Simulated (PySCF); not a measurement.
Species: `C=CC1=C(CO)C1`. The columns A, B, C and D hold Mulliken, IAO, Hirshfeld and ESP-fitted charges (e) of one PBE0/pcSseg-1 density (PySCF), in a shuffled order. Coordinates in Å (GFN2-xTB); the density's dipole moment is (-0.77, 0.73, -1.14) D.

```csv
atom,x,y,z,A,B,C,D
C1,-2.600,-0.216,-1.374,-0.123,-0.085,-0.299,-0.296
C2,-1.320,-0.577,-1.293,-0.216,-0.044,-0.231,-0.154
C3,-0.440,-0.084,-0.297,-0.068,-0.009,+0.080,-0.004
C4,0.740,-0.011,0.272,-0.204,0.000,-0.112,-0.016
C5,2.167,-0.339,0.397,+0.155,+0.010,+0.195,-0.060
O6,2.658,-0.193,1.709,-0.450,-0.234,-0.598,-0.544
C7,-0.338,0.831,0.895,-0.163,-0.104,-0.129,-0.297
H8,-3.253,-0.602,-2.136,+0.120,+0.051,+0.161,+0.157
H9,-3.026,0.482,-0.672,+0.124,+0.048,+0.153,+0.156
H10,-0.893,-1.279,-1.999,+0.102,+0.053,+0.165,+0.158
H11,2.349,-1.382,0.115,+0.134,+0.057,+0.089,+0.169
H12,2.740,0.304,-0.298,+0.122,+0.043,+0.032,+0.140
H13,2.320,0.635,2.071,+0.229,+0.161,+0.388,+0.350
H14,-0.336,1.908,0.745,+0.116,+0.024,+0.050,+0.117
H15,-0.772,0.530,1.843,+0.123,+0.028,+0.057,+0.124
```

Question: Which column most likely holds the ESP-fitted charges?

Answer: C. Σ q r misses the density's dipole by 0.03 D (C), 0.29 D (A), 0.59 D (D), 0.90 D (B). Charges fitted to the outside potential are the only set here that is tied to the molecule's multipoles.

Question: And the Hirshfeld charges?

Answer: B. The mean sizes are 0.063 e (B), 0.163 e (A), 0.182 e (C), 0.183 e (D), and Hirshfeld charges are commonly the smallest of these schemes.

As computed, A = Mulliken, B = Hirshfeld, C = ESP-fitted, D = IAO. Hydrogens on carbon: Mulliken +0.10 to +0.13, Hirshfeld +0.02 to +0.06, ESP-fitted +0.03 to +0.16, IAO +0.12 to +0.17 e.

The ESP scheme is a least-squares fit of atom-centred charges to the potential on four shells outside the van der Waals surface, with the total charge fixed. The Hirshfeld scheme divides the density at each point in proportion to the densities of the neutral, spherically averaged free atoms.

The structure is a single GFN2-xTB conformer in the gas phase; no vibrational or solvent corrections.

The values belong to the conformer `[CH2:1]=[CH:2][C:3]1=[C:4]([CH2:5][OH:6])[CH2:7]1`: C1–C2–C3–C4 -179°, C3–C4–C5–O6 -156°, H–O6–C5–C4 -44°.

Timing: the PBE0/pcSseg-1 NMR shielding run behind this (15 atoms in its input) took 26 s (wall time) on one thread of Arm Neoverse N1, with a peak memory of 0.73 GiB. The host was shared with other jobs.
